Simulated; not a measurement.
`CNC[TeH]` + disilane → `[SiH3][SiH2][TeH]` + dimethylamine  (formal exchange of groups at a Te–C bond)

Program: an electronic-structure code. Geometries: PBE0-D4/def2-TZVP. ΔE: electronic, gas phase. CCSD(T)/CBS is the MP2 limit (def2-TZVPP, def2-QZVPP) plus CCSD(T) − MP2 in def2-TZVPP, frozen cores. Functionals use def2-TZVPP. def2 core potentials past Kr. For Te outer-core shells are correlated without core-valence functions, which leaves a few kJ/mol of doubt a bond. One conformer a species, not always the lowest.

**Question.** Is it downhill or uphill in electronic energy at CCSD(T)/CBS, and by how much? (An estimate is asked.)

**Answer.** Computed: Downhill: ΔE = -96.2 kJ/mol.

**Question.** What do these levels give: LDA (SPW92), PBE-D4, B97M-V, BHLYP-D4, r2SCAN0, HF/def2-SVP, CCSD/def2-SVP, HF/def2-TZVPP, CCSD(T)/def2-TZVPP, MP2/def2-QZVPP, SCS-MP2/def2-QZVPP, CCSD/CBS(def2)? (An estimate is asked.)

**Answer.** Computed: LDA (SPW92) -95.0, PBE-D4 -97.3, B97M-V -95.9, BHLYP-D4 -102.1, r2SCAN0 -104.1, HF/def2-SVP -106.6, CCSD/def2-SVP -98.5, HF/def2-TZVPP -101.8, CCSD(T)/def2-TZVPP -92.0, MP2/def2-QZVPP -98.3, SCS-MP2/def2-QZVPP -94.8, CCSD/CBS(def2) -97.8 kJ/mol.

Largest T1 diagnostic among the species: 0.013.

From PBE to PBE0 (25 % exact exchange), in def2-TZVPP and without D4, ΔE moves by −5.2 kJ/mol. Leaving LDA and LC-ωPBE aside and taking each functional with its dispersion term where it has one, the values, not all of them listed here, spread over 14.9 kJ/mol, from r2SCAN0-D4 to BLYP-D4.

Wall-clock times of runs on species here (8 to 11 atoms): BLYP-D4/def2-TZVPP single point (4 runs), 1.1 to 3.1 s each; CCSD(T)/def2-SVP single point (4 runs), 0.6 to 7 s each; B97M-V/def2-TZVPP single point (4 runs), 4.1 to 16 s each; PBE0-D4/def2-TZVP vibrational analysis (4 runs), 20 s to 3.1 min each. They ran on 2 to 4 threads of Arm Neoverse V1 (where recorded). Some hosts were shared, and the program was a development build.
